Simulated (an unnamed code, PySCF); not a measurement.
OZr (SMILES [O]=[Zr]), singlet, geometry from GFN2-xTB (such geometries of metal compounds can be far from the true shape) (core potentials on Zr), with bond 1-2 at 1.4 times its length. Base run: CASSCF(2,4)/def2-SVP in PySCF.

The PySCF input:
```python
from pyscf import gto, scf, mcscf
import numpy

mol = gto.M(
    atom='''
Zr    0.000000    0.000000   -0.992690
O     0.000000    0.000000    1.459838
''',
    basis='def2-svp',
    ecp={'Zr': 'def2-svp'},
    charge=0,
    spin=0,
    verbose=4,
)

mf = scf.RHF(mol)
mf.kernel()
mc = mcscf.CASSCF(mf, 4, 2)
mc.fix_spin_(ss=0.0)
mc.kernel()
occ = numpy.linalg.eigvalsh(mc.fcisolver.make_rdm1(mc.ci, mc.ncas, mc.nelecas))[::-1]
ss = mc.fcisolver.spin_square(mc.ci, mc.ncas, mc.nelecas)[0]
print('natural occupations', occ.round(4), ' <S^2>', round(ss, 4))
```

Programs used: unnamed code, PySCF; a row that names a program was run with it.

The base run was repeated with changes; each row names its change, and settings that it needs were set with it.

```tsv
change	ΔE vs base (mEh)	natural occupations	<S^2> of the state
base	0.000	1.62 0.38 0.00 0.00	0.00
active space = 4 electrons, 6 orbitals	-28.366	1.69 1.51 0.38 0.35 0.03 0.03	0.00
start = MP2 natural orbitals	0.000	1.62 0.38 0.00 0.00	0.00
active space = 8 electrons, 7 orbitals	?	?	0.00
active space = 10 electrons, 9 orbitals	-52.507	1.99 1.99 1.99 1.65 1.29 0.69 0.37 0.01 0.01	0.00
correction = SC-NEVPT2	?	1.62 0.38 0.00 0.00	0.00
orbitals = fixed (CASCI)	69.638	1.90 0.06 0.02 0.02	0.00
active space = 6 electrons, 6 orbitals	?	?	0.00
fix_spin_ = off	0.000	1.62 0.38 0.00 0.00	0.00
code = unnamed; correction = SC-NEVPT2, all electrons	-364.5	-	-
solver = newton	0.000	1.62 0.38 0.00 0.00	0.00
```

Task: Complete the blanks.

Result: 
- active space = 8 electrons, 7 orbitals, ΔE vs base (mEh): -21.361
- active space = 8 electrons, 7 orbitals, natural occupations: 2.00 2.00 1.90 1.62 0.38 0.05 0.05
- correction = SC-NEVPT2, ΔE vs base (mEh): -333.4
- active space = 6 electrons, 6 orbitals, ΔE vs base (mEh): -20.292
- active space = 6 electrons, 6 orbitals, natural occupations: 2.00 1.90 1.62 0.38 0.06 0.05

Active orbitals are taken around the Fermi level unless the row says otherwise; CASSCF can end in different local minima, and two programs can end on different orbitals. State-averaged rows give the lowest state.

The unnamed code warned in this series: other orbitals give a lower active-space energy; the state or the total is in doubt.
